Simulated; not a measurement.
## Molecular dynamics of BClFH₄N

Input file:

```yaml
crystal:
  periodic: [false, false, false]
  atoms:
    - { symbol: B, position_ang: [-0.082476, 0.149793, 0.270992] }
    - { symbol: "N", position_ang: [-0.124555, 0.261518, 1.82133] }
    - { symbol: H, position_ang: [-0.898384, -0.213114, 2.297756] }
    - { symbol: H, position_ang: [0.774789, 0.098142, 2.288248] }
    - { symbol: F, position_ang: [1.14296, -0.168407, -0.250957] }
    - { symbol: Cl, position_ang: [-1.554765, -0.621556, -0.471705] }
    - { symbol: H, position_ang: [-0.252519, 1.549357, 0.01761] }
    - { symbol: H, position_ang: [-0.263148, 1.398069, 1.027126] }
basis:
  gaussian: { orbitals: cc-pVDZ }
hamiltonian:
  xc: pbe
md:
  timestep: 0.5
  n_steps: 200
  ensemble: nve
  temperature: 100.0
  initial_velocities: maxwell_boltzmann
  seed: 6032
```

Run as:

```bash
$ dft run input.yaml --threads 1 --pin off --max-ram 2048MiB --backend cpu --events-out ev --progress --plain --runs-dir out
```

It starts at the highest image of a converged band. Of that band: Neighbouring images differ by up to 1.3 eV, so the band resolves the path poorly. A vibrational analysis at the climbing image gives one clearly imaginary mode, 1259i cm⁻¹: a first-order saddle point.

Output, in part (one step line in 3, the closing report, with atoms numbered from 0):

```
md step     0: t =     0.00 fs  T =   100.0 K  F+E_penalty+E_count = -17462.22669497 eV  E_kin = 0.077556 eV  conserved = -17462.14913897 eV  (27 SCF iters)
md step     3: t =     1.50 fs  T =    96.0 K  F+E_penalty+E_count = -17462.22351823 eV  E_kin = 0.074472 eV  conserved = -17462.14904590 eV  (31 SCF iters)
md step     6: t =     3.00 fs  T =    97.7 K  F+E_penalty+E_count = -17462.22471124 eV  E_kin = 0.075756 eV  conserved = -17462.14895517 eV  (31 SCF iters)
md step     9: t =     4.50 fs  T =   120.7 K  F+E_penalty+E_count = -17462.24253245 eV  E_kin = 0.093593 eV  conserved = -17462.14893993 eV  (31 SCF iters)
md step    12: t =     6.00 fs  T =   170.5 K  F+E_penalty+E_count = -17462.28114321 eV  E_kin = 0.132208 eV  conserved = -17462.14893534 eV  (30 SCF iters)
md step    15: t =     7.50 fs  T =   248.8 K  F+E_penalty+E_count = -17462.34204475 eV  E_kin = 0.192953 eV  conserved = -17462.14909163 eV  (30 SCF iters)
md step    18: t =     9.00 fs  T =   344.1 K  F+E_penalty+E_count = -17462.41594005 eV  E_kin = 0.266892 eV  conserved = -17462.14904780 eV  (30 SCF iters)
md step    21: t =    10.50 fs  T =   480.7 K  F+E_penalty+E_count = -17462.52167377 eV  E_kin = 0.372811 eV  conserved = -17462.14886230 eV  (30 SCF iters)
md step    24: t =    12.00 fs  T =   677.5 K  F+E_penalty+E_count = -17462.67488282 eV  E_kin = 0.525475 eV  conserved = -17462.14940810 eV  (30 SCF iters)
md step    27: t =    13.50 fs  T =   863.4 K  F+E_penalty+E_count = -17462.81890054 eV  E_kin = 0.669648 eV  conserved = -17462.14925211 eV  (30 SCF iters)
md step    30: t =    15.00 fs  T =  1047.9 K  F+E_penalty+E_count = -17462.96183464 eV  E_kin = 0.812675 eV  conserved = -17462.14915926 eV  (29 SCF iters)
md step    33: t =    16.50 fs  T =  1237.0 K  F+E_penalty+E_count = -17463.10911827 eV  E_kin = 0.959394 eV  conserved = -17462.14972409 eV  (29 SCF iters)
md step    36: t =    18.00 fs  T =  1372.5 K  F+E_penalty+E_count = -17463.21362754 eV  E_kin = 1.064484 eV  conserved = -17462.14914385 eV  (27 SCF iters)
md step    39: t =    19.50 fs  T =  1519.8 K  F+E_penalty+E_count = -17463.32822222 eV  E_kin = 1.178661 eV  conserved = -17462.14956109 eV  (28 SCF iters)
md step    42: t =    21.00 fs  T =  1637.7 K  F+E_penalty+E_count = -17463.41961826 eV  E_kin = 1.270138 eV  conserved = -17462.14948072 eV  (28 SCF iters)
md step    45: t =    22.50 fs  T =  1728.9 K  F+E_penalty+E_count = -17463.48989508 eV  E_kin = 1.340890 eV  conserved = -17462.14900507 eV  (29 SCF iters)
md step    48: t =    24.00 fs  T =  1850.1 K  F+E_penalty+E_count = -17463.58459914 eV  E_kin = 1.434865 eV  conserved = -17462.14973450 eV  (29 SCF iters)
md step    51: t =    25.50 fs  T =  1913.3 K  F+E_penalty+E_count = -17463.63321185 eV  E_kin = 1.483848 eV  conserved = -17462.14936367 eV  (28 SCF iters)
md step    54: t =    27.00 fs  T =  1960.5 K  F+E_penalty+E_count = -17463.66991771 eV  E_kin = 1.520476 eV  conserved = -17462.14944155 eV  (29 SCF iters)
md step    57: t =    28.50 fs  T =  1979.5 K  F+E_penalty+E_count = -17463.68508044 eV  E_kin = 1.535196 eV  conserved = -17462.14988402 eV  (29 SCF iters)
md step    60: t =    30.00 fs  T =  1913.5 K  F+E_penalty+E_count = -17463.63320343 eV  E_kin = 1.484037 eV  conserved = -17462.14916597 eV  (29 SCF iters)
md step    63: t =    31.50 fs  T =  1848.5 K  F+E_penalty+E_count = -17463.58318561 eV  E_kin = 1.433639 eV  conserved = -17462.14954666 eV  (29 SCF iters)
md step    66: t =    33.00 fs  T =  1745.0 K  F+E_penalty+E_count = -17463.50278970 eV  E_kin = 1.353378 eV  conserved = -17462.14941166 eV  (29 SCF iters)
md step    69: t =    34.50 fs  T =  1635.7 K  F+E_penalty+E_count = -17463.41748065 eV  E_kin = 1.268576 eV  conserved = -17462.14890424 eV  (29 SCF iters)
md step    72: t =    36.00 fs  T =  1581.3 K  F+E_penalty+E_count = -17463.37589020 eV  E_kin = 1.226422 eV  conserved = -17462.14946783 eV  (29 SCF iters)
md step    75: t =    37.50 fs  T =  1526.7 K  F+E_penalty+E_count = -17463.33296307 eV  E_kin = 1.184075 eV  conserved = -17462.14888856 eV  (28 SCF iters)
md step    78: t =    39.00 fs  T =  1532.7 K  F+E_penalty+E_count = -17463.33793835 eV  E_kin = 1.188668 eV  conserved = -17462.14926992 eV  (28 SCF iters)
md step    81: t =    40.50 fs  T =  1544.7 K  F+E_penalty+E_count = -17463.34760471 eV  E_kin = 1.198041 eV  conserved = -17462.14956361 eV  (28 SCF iters)
md step    84: t =    42.00 fs  T =  1531.1 K  F+E_penalty+E_count = -17463.33643883 eV  E_kin = 1.187444 eV  conserved = -17462.14899517 eV  (29 SCF iters)
md step    87: t =    43.50 fs  T =  1541.5 K  F+E_penalty+E_count = -17463.34529718 eV  E_kin = 1.195552 eV  conserved = -17462.14974564 eV  (28 SCF iters)
md step    90: t =    45.00 fs  T =  1505.3 K  F+E_penalty+E_count = -17463.31645424 eV  E_kin = 1.167437 eV  conserved = -17462.14901696 eV  (29 SCF iters)
md step    93: t =    46.50 fs  T =  1507.5 K  F+E_penalty+E_count = -17463.31819647 eV  E_kin = 1.169128 eV  conserved = -17462.14906831 eV  (28 SCF iters)
md step    96: t =    48.00 fs  T =  1543.7 K  F+E_penalty+E_count = -17463.34682150 eV  E_kin = 1.197218 eV  conserved = -17462.14960335 eV  (27 SCF iters)
md step    99: t =    49.50 fs  T =  1557.7 K  F+E_penalty+E_count = -17463.35693201 eV  E_kin = 1.208125 eV  conserved = -17462.14880663 eV  (27 SCF iters)
md step   102: t =    51.00 fs  T =  1624.5 K  F+E_penalty+E_count = -17463.40959786 eV  E_kin = 1.259929 eV  conserved = -17462.14966930 eV  (27 SCF iters)
md step   105: t =    52.50 fs  T =  1654.3 K  F+E_penalty+E_count = -17463.43240042 eV  E_kin = 1.283032 eV  conserved = -17462.14936794 eV  (27 SCF iters)
md step   108: t =    54.00 fs  T =  1670.1 K  F+E_penalty+E_count = -17463.44443998 eV  E_kin = 1.295295 eV  conserved = -17462.14914471 eV  (27 SCF iters)
md step   111: t =    55.50 fs  T =  1700.2 K  F+E_penalty+E_count = -17463.46831864 eV  E_kin = 1.318572 eV  conserved = -17462.14974714 eV  (28 SCF iters)
md step   114: t =    57.00 fs  T =  1680.6 K  F+E_penalty+E_count = -17463.45244188 eV  E_kin = 1.303430 eV  conserved = -17462.14901204 eV  (27 SCF iters)
md step   117: t =    58.50 fs  T =  1688.5 K  F+E_penalty+E_count = -17463.45903171 eV  E_kin = 1.309532 eV  conserved = -17462.14949998 eV  (28 SCF iters)
md step   120: t =    60.00 fs  T =  1680.9 K  F+E_penalty+E_count = -17463.45301012 eV  E_kin = 1.303653 eV  conserved = -17462.14935748 eV  (28 SCF iters)
md step   123: t =    61.50 fs  T =  1668.1 K  F+E_penalty+E_count = -17463.44273485 eV  E_kin = 1.293736 eV  conserved = -17462.14899853 eV  (28 SCF iters)
md step   126: t =    63.00 fs  T =  1695.7 K  F+E_penalty+E_count = -17463.46477957 eV  E_kin = 1.315113 eV  conserved = -17462.14966665 eV  (28 SCF iters)
md step   129: t =    64.50 fs  T =  1688.2 K  F+E_penalty+E_count = -17463.45845425 eV  E_kin = 1.309335 eV  conserved = -17462.14911943 eV  (28 SCF iters)
md step   132: t =    66.00 fs  T =  1707.6 K  F+E_penalty+E_count = -17463.47367853 eV  E_kin = 1.324326 eV  conserved = -17462.14935238 eV  (29 SCF iters)
md step   135: t =    67.50 fs  T =  1727.3 K  F+E_penalty+E_count = -17463.48926811 eV  E_kin = 1.339650 eV  conserved = -17462.14961859 eV  (28 SCF iters)
md step   138: t =    69.00 fs  T =  1707.5 K  F+E_penalty+E_count = -17463.47325502 eV  E_kin = 1.324273 eV  conserved = -17462.14898246 eV  (28 SCF iters)
md step   141: t =    70.50 fs  T =  1721.1 K  F+E_penalty+E_count = -17463.48438897 eV  E_kin = 1.334849 eV  conserved = -17462.14953982 eV  (27 SCF iters)
md step   144: t =    72.00 fs  T =  1702.7 K  F+E_penalty+E_count = -17463.46990297 eV  E_kin = 1.320561 eV  conserved = -17462.14934247 eV  (27 SCF iters)
md step   147: t =    73.50 fs  T =  1684.8 K  F+E_penalty+E_count = -17463.45571253 eV  E_kin = 1.306647 eV  conserved = -17462.14906582 eV  (27 SCF iters)
md step   150: t =    75.00 fs  T =  1700.2 K  F+E_penalty+E_count = -17463.46826643 eV  E_kin = 1.318640 eV  conserved = -17462.14962644 eV  (28 SCF iters)
md step   153: t =    76.50 fs  T =  1687.7 K  F+E_penalty+E_count = -17463.45794639 eV  E_kin = 1.308894 eV  conserved = -17462.14905225 eV  (26 SCF iters)
md step   156: t =    78.00 fs  T =  1707.9 K  F+E_penalty+E_count = -17463.47401370 eV  E_kin = 1.324558 eV  conserved = -17462.14945522 eV  (28 SCF iters)
md step   159: t =    79.50 fs  T =  1706.0 K  F+E_penalty+E_count = -17463.47271077 eV  E_kin = 1.323139 eV  conserved = -17462.14957190 eV  (28 SCF iters)
md step   162: t =    81.00 fs  T =  1675.5 K  F+E_penalty+E_count = -17463.44849756 eV  E_kin = 1.299486 eV  conserved = -17462.14901110 eV  (27 SCF iters)
md step   165: t =    82.50 fs  T =  1671.1 K  F+E_penalty+E_count = -17463.44581481 eV  E_kin = 1.296073 eV  conserved = -17462.14974218 eV  (28 SCF iters)
md step   168: t =    84.00 fs  T =  1621.1 K  F+E_penalty+E_count = -17463.40635951 eV  E_kin = 1.257241 eV  conserved = -17462.14911863 eV  (29 SCF iters)
md step   171: t =    85.50 fs  T =  1593.9 K  F+E_penalty+E_count = -17463.38550366 eV  E_kin = 1.236170 eV  conserved = -17462.14933367 eV  (28 SCF iters)
md step   174: t =    87.00 fs  T =  1562.8 K  F+E_penalty+E_count = -17463.36174840 eV  E_kin = 1.212052 eV  conserved = -17462.14969689 eV  (29 SCF iters)
md step   177: t =    88.50 fs  T =  1497.3 K  F+E_penalty+E_count = -17463.31000862 eV  E_kin = 1.161224 eV  conserved = -17462.14878473 eV  (29 SCF iters)
md step   180: t =    90.00 fs  T =  1494.8 K  F+E_penalty+E_count = -17463.30883902 eV  E_kin = 1.159318 eV  conserved = -17462.14952123 eV  (29 SCF iters)
md step   183: t =    91.50 fs  T =  1489.5 K  F+E_penalty+E_count = -17463.30428628 eV  E_kin = 1.155232 eV  conserved = -17462.14905436 eV  (28 SCF iters)
md step   186: t =    93.00 fs  T =  1529.8 K  F+E_penalty+E_count = -17463.33547818 eV  E_kin = 1.186488 eV  conserved = -17462.14899030 eV  (28 SCF iters)
md step   189: t =    94.50 fs  T =  1623.0 K  F+E_penalty+E_count = -17463.40840959 eV  E_kin = 1.258720 eV  conserved = -17462.14968916 eV  (27 SCF iters)
md step   192: t =    96.00 fs  T =  1687.1 K  F+E_penalty+E_count = -17463.45754766 eV  E_kin = 1.308462 eV  conserved = -17462.14908558 eV  (27 SCF iters)
md step   195: t =    97.50 fs  T =  1769.4 K  F+E_penalty+E_count = -17463.52211933 eV  E_kin = 1.372304 eV  conserved = -17462.14981540 eV  (28 SCF iters)
md step   198: t =    99.00 fs  T =  1792.3 K  F+E_penalty+E_count = -17463.53958665 eV  E_kin = 1.390071 eV  conserved = -17462.14951552 eV  (28 SCF iters)
md step   200: t =   100.00 fs  T =  1782.7 K  F+E_penalty+E_count = -17463.53173370 eV  E_kin = 1.382624 eV  conserved = -17462.14911012 eV  (27 SCF iters)
Total energy: -17463.53177726 eV, -641.7729556071 hartree
Atom 0 at    -0.030057    -0.438223     0.524071 Å, force    -0.009094     1.300808    -0.675787 eV/Å
Atom 1 at    -0.086667    -0.356321     1.899179 Å, force     0.040509    -0.757268     2.092544 eV/Å
Atom 2 at    -0.886179    -0.571422     2.507111 Å, force    -0.157842    -0.007260    -0.690403 eV/Å
Atom 3 at     0.745460    -0.533304     2.463504 Å, force     0.425944     0.366986    -0.165079 eV/Å
Atom 4 at     1.119412    -0.046767    -0.095291 Å, force    -0.267766    -0.682653    -0.162528 eV/Å
Atom 5 at    -1.549008    -0.596894    -0.381451 Å, force    -0.031749    -0.220563    -0.398716 eV/Å
Atom 6 at    -0.653290     7.646429    -4.266150 Å, force    -0.053658     0.513643    -0.973646 eV/Å
Atom 7 at    -0.692529     8.022180    -4.977606 Å, force     0.053657    -0.513694     0.973615 eV/Å
Dipole moment:     0.044914    -0.159815     0.612223 e Å
```

All steps were run. The conserved energy stayed within 0.11 meV per atom of its start (net change 0.0036 meV per atom), so the integration is sound. The kinetic energy rose, since the run started high on the potential surface and went downhill. It ends in pieces (BClFH2N + H2), so much of that is their flight and rotation, not heat. A run of 0.1 ps of so small a system gives no equilibrium averages. The orbitals stay closed-shell, which can raise the energy where a bond breaks towards radicals; this wasn't checked here.

Between its relaxed ends the band would form B1–H7, N2–H8 and break H7–H8. These pairs go: B1–H7 1.43 → 9.42 Å, N2–H8 1.39 → 10.86 Å, H7–H8 1.02 → 0.81 Å. In the last frame they stand as before the step (other bonds may differ from the relaxed reactants and products). It ends as BClFH2N + H2. Pairs count as bonded within 1.25 times the sum of covalent radii (0.12 Å more for H–H).

Last frame:

```xyz
8
Properties=species:S:1:pos:R:3
B -0.030 -0.438 0.524
N -0.087 -0.356 1.899
H -0.886 -0.571 2.507
H 0.746 -0.533 2.463
F 1.119 -0.047 -0.095
Cl -1.549 -0.597 -0.382
H -0.653 7.646 -4.266
H -0.693 8.022 -4.978
```

The run took 6.7 min on 1 thread of Arm Neoverse V1 (shared host), peak memory 0.12 GiB.
